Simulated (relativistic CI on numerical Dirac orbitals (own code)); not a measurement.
Radial Dirac CI calculation of Md I.

Command:

```sh
python run_levels.py task.json out
```

Input:

```
atom Md  Z=101  charge=0  electrons=101
nucleus A=258  rms_radius_fm=5.8921
hamiltonian dirac-coulomb  breit=on  qed=off  c_scale=1
orbitals kli  potential=per-configuration
slater_scale 1
correlation none
mixing on
grid step=0.0125 r_max=323.6
scf mixing=0.7 start=green max_iterations=150 tolerance=2e-08 node_fill=0.05
configurations
  [Rn] 5f13 7s2
  [Rn] 5f13 7s 7p
  [Rn] 5f13 7p2
  [Rn] 5f13 7s 7d
  [Rn] 5f13 6d2
end
```

Output:

```
SCF 1: [Rn] 5f13 7s2
 iter      energy (Ha)   residual   last orbital (Ha)
    1    -35765.102242   2.30e+00     -0.35905
    2    -35709.764172   5.16e+00     -0.15658
    3    -35791.413640   3.84e-01     -0.67525
    4    -35792.267754   7.29e-01     -0.50760
    5    -35792.775606   4.18e-01     -0.46223
    6    -35792.805662   3.62e-01     -0.41672
    7    -35792.863038   1.99e-01     -0.30562
    8    -35792.775997   4.19e-01     -0.45598
    9    -35792.874461   4.36e-03     -0.21172
   10    -35792.874382   3.64e-03     -0.21081
   11    -35792.873782   7.62e-03     -0.20396
   12    -35792.874757   2.20e-03     -0.20578
   13    -35792.874644   9.36e-04     -0.20554
   14    -35792.874568   1.72e-06     -0.20533
   15    -35792.874564   4.24e-05     -0.20532
   16    -35792.874567   2.89e-07     -0.20533
   17    -35792.874567   2.30e-08     -0.20533
   18    -35792.874567   1.13e-09     -0.20533
SCF 2: [Rn] 5f13 7s 7p
 iter      energy (Ha)   residual   last orbital (Ha)
    1    -35765.269003   2.30e+00     -0.13092
    2    -35709.926651   5.09e+00     -0.08765
    3    -35791.261049   3.80e-01     -0.41330
    4    -35792.205482   7.00e-01     -0.29188
    5    -35792.687205   4.02e-01     -0.27076
    6    -35792.719156   3.47e-01     -0.23957
    7    -35792.776669   1.93e-01     -0.16987
    8    -35792.779918   1.78e-01     -0.16434
    9    -35792.792684   4.62e-02     -0.11903
   10    -35792.790972   1.22e-02     -0.11147
   11    -35792.790282   9.93e-04     -0.10802
   12    -35792.790198   1.15e-04     -0.10793
   13    -35792.790203   1.20e-04     -0.10796
   14    -35792.790191   5.17e-05     -0.10794
   15    -35792.790195   8.72e-06     -0.10794
   16    -35792.790195   1.49e-06     -0.10794
   17    -35792.790195   1.71e-08     -0.10794
SCF 3: [Rn] 5f13 7p2
 iter      energy (Ha)   residual   last orbital (Ha)
    1    -35765.363638   2.29e+00     -0.13092
    2    -35710.132261   5.00e+00     -0.09472
    3    -35791.070905   3.90e-01     -0.42228
    4    -35792.084874   6.77e-01     -0.29760
    5    -35792.546255   3.94e-01     -0.27681
    6    -35792.581776   3.37e-01     -0.24563
    7    -35792.643444   1.82e-01     -0.17702
    8    -35792.659122   6.26e-02     -0.13910
    9    -35792.656790   1.07e-01     -0.14730
   10    -35792.657959   2.60e-03     -0.12148
   11    -35792.657537   2.61e-03     -0.12018
   12    -35792.657739   3.74e-04     -0.12074
   13    -35792.657720   2.16e-04     -0.12073
   14    -35792.657704   5.44e-05     -0.12067
   15    -35792.657707   1.01e-05     -0.12068
   16    -35792.657707   3.80e-08     -0.12068
   17    -35792.657707   5.87e-09     -0.12068
SCF 4: [Rn] 5f13 7s 7d
 iter      energy (Ha)   residual   last orbital (Ha)
    1    -35765.319906   2.29e+00     -0.05388
    2    -35709.667813   5.04e+00     -0.03462
    3    -35791.076209   4.01e-01     -0.20344
    4    -35792.130429   7.13e-01     -0.13285
    5    -35792.611558   4.22e-01     -0.12271
    6    -35792.647605   3.63e-01     -0.10564
      ... 21 steps not shown
SCF 5: [Rn] 5f13 6d2
 iter      energy (Ha)   residual   last orbital (Ha)
    1    -35763.536345   2.31e+00     -0.37280
    2    -35704.690794   5.42e+00     -0.05978
    3    -35790.788311   4.40e-01     -0.60948
    4    -35791.885848   7.44e-01     -0.41626
    5    -35792.486954   4.00e-01     -0.34972
    6    -35792.522448   3.44e-01     -0.29644
    7    -35792.592842   2.02e-01     -0.18951
    8    -35792.500164   3.87e-01     -0.33125
    9    -35792.626144   5.19e-03     -0.09917
   10    -35792.626447   5.75e-03     -0.10061
   11    -35792.617237   6.61e-02     -0.08226
   12    -35792.621094   4.64e-02     -0.08506
   13    -35792.625090   1.41e-02     -0.09036
   14    -35792.625589   6.64e-03     -0.09172
   15    -35792.625569   6.64e-03     -0.09181
   16    -35792.625665   4.74e-03     -0.09220
   17    -35792.625833   1.93e-05     -0.09329
   18    -35792.625833   2.69e-06     -0.09330
   19    -35792.625832   1.88e-06     -0.09330
   20    -35792.625832   2.75e-07     -0.09330
   21    -35792.625832   2.81e-08     -0.09330
   22    -35792.625832   3.49e-09     -0.09330
orbital energies (Ha): 5d3/2 -5.5528  5d5/2 -5.0031  6s -2.3176  6p1/2 -1.4360  6p3/2 -0.8616  5f5/2 -0.3031  5f7/2 -0.2259  7s -0.2053
configuration averages (Ha): Dirac-Coulomb, Breit, QED
  5f13 7s2                    -35792.874567   53.190825    0.000000
  5f13 7s 7p                  -35792.790195   53.190625    0.000000
  5f13 7p2                    -35792.657707   53.190378    0.000000
  5f13 7s 7d                  -35792.718175   53.190456    0.000000
  5f13 6d2                    -35792.625832   53.190035    0.000000
levels: no., configuration, term, J, E (cm-1), weight
   1 5f13 7s2               2F*  7/2              0.0  0.95
   2 5f13 7s 7p             4D   7/2          14884.3  0.43
   3 5f13 7s2               2F*  5/2          16152.5  0.95
   4 5f13 7s 7p             2G   7/2          16696.5  0.44
   5 5f13 7s 7p             4G   9/2          16997.2  0.51
   6 5f13 7s 7p             4D   5/2          17381.0  0.29
   7 5f13 7s 7p             4G   11/2         20217.2  1.00
   8 5f13 7s 7p             2D   3/2          20802.7  0.74
   9 5f13 7s 7p             2F   5/2          21061.1  0.47
  10 5f13 7s 7p             4F   9/2          21066.7  0.67
  11 5f13 7s 7p             2F   7/2          21178.6  0.36
  12 5f13 7s 7p             2D   5/2          30860.6  0.95
  13 5f13 7s 7p             4G   5/2          31076.2  0.59
  14 5f13 7s 7p             2G   9/2          31128.8  0.99
lowest total energy -35739.731317 Ha
end: converged
```

Against the reference input this run has: QED terms off, SCF mixing 0.7. The reference run ends at -35701.590954 Ha with Breit and QED terms.

With so few configurations and no correlation, terms lie too far apart (by 10 to 50 % or more near neutrality), their order can be wrong, and levels of other configurations are missing.
